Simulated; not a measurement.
Program: an electronic-structure code.

input.yaml

```yaml
crystal:
  lattice:
    - [6.98, 0.0, 0.0]
    - [3.49, 4.935605, 0.0]
    - [0.0, 0.0, 20.403408]
  atoms:
    - { symbol: Li, position: [-0.25, 0.5, 0.0490114] }
    - { symbol: Li, position: [0.25, 0.5, 0.0490114] }
    - { symbol: Li, position: [-0.25, 1.0, 0.0490114] }
    - { symbol: Li, position: [0.25, 1.0, 0.0490114] }
    - { symbol: Li, position: [-0.04953441, 0.09889719, 0.152417] }
    - { symbol: Li, position: [0.4774943, 0.04540003, 0.15964587] }
    - { symbol: Li, position: [-0.01395858, 0.56531114, 0.16069416] }
    - { symbol: Li, position: [0.44873076, 0.56569888, 0.16062888] }
    - { symbol: Li, position: [-0.27511982, 0.5502442, 0.26428201] }
    - { symbol: Li, position: [0.27210267, 0.45718341, 0.27604488] }
    - { symbol: Li, position: [-0.21398809, 0.99744946, 0.26393139] }
    - { symbol: Li, position: [0.21634264, 0.99825167, 0.2639039] }
    - { symbol: Li, position: [0.08419485, -0.16707065, 0.37722517] }
    - { symbol: Li, position: [0.50290705, -0.00474181, 0.36858877] }
    - { symbol: Li, position: [0.01279855, 0.41678814, 0.37219795] }
    - { symbol: Li, position: [0.57162977, 0.41500378, 0.37224431] }
    - { symbol: H, position: [0.28982201, 0.4213153, 0.3698016] }
basis:
  ecutwfc: 420.0
kpoints:
  mp_grid: { grid: [3, 3, 1] }
hamiltonian:
  xc: lda
scf:
  occupations: { method: gaussian, width: 0.1 }
  lower_state_search: "off"
  max_iter: 57
neb:
  images: 5
  f_tol: 0.05
  initial_path: idpp
  max_iterations: 8
  optimiser: lbfgs
  spring: 1.0
  constraints: [{ sites: [0, 1, 2, 3] }]
  final_atoms:
    - { symbol: Li, position: [-0.25, 0.5, 0.0490114] }
    - { symbol: Li, position: [0.25, 0.5, 0.0490114] }
    - { symbol: Li, position: [-0.25, 1.0, 0.0490114] }
    - { symbol: Li, position: [0.25, 1.0, 0.0490114] }
    - { symbol: Li, position: [-0.0139586, 0.06531117, 0.16069416] }
    - { symbol: Li, position: [0.44873074, 0.06569891, 0.16062888] }
    - { symbol: Li, position: [-0.04953443, 0.59889722, 0.152417] }
    - { symbol: Li, position: [0.47749428, 0.54540006, 0.15964587] }
    - { symbol: Li, position: [-0.21398811, 0.49744949, 0.26393139] }
    - { symbol: Li, position: [0.21634262, 0.4982517, 0.2639039] }
    - { symbol: Li, position: [-0.27511984, 1.05024423, 0.26428201] }
    - { symbol: Li, position: [0.27210265, 0.95718344, 0.27604488] }
    - { symbol: Li, position: [0.01279853, -0.08321183, 0.37219795] }
    - { symbol: Li, position: [0.57162975, -0.08499619, 0.37224431] }
    - { symbol: Li, position: [0.08419483, 0.33292938, 0.37722517] }
    - { symbol: Li, position: [0.50290703, 0.49525822, 0.36858877] }
  order_check: true
```

Launched with:

```bash
$ dft run input.yaml --threads 1 --pin off --max-ram 3072MiB --backend cpu --events-out ev --progress --plain --runs-dir out
```

What does the program answer?

The input was rejected before any iteration.

```
Error: invalid value for `neb.final_atoms`: lists 16 atoms but crystal.atoms has 17 — the final endpoint must contain the same atoms in the same order
```

The LDA path search behind this (17 atoms in its input) lasted 0.02 s of wall time on one thread of Intel Xeon Platinum 8488C (Sapphire Rapids). The host was shared, so the time is rough. The program was a development build.
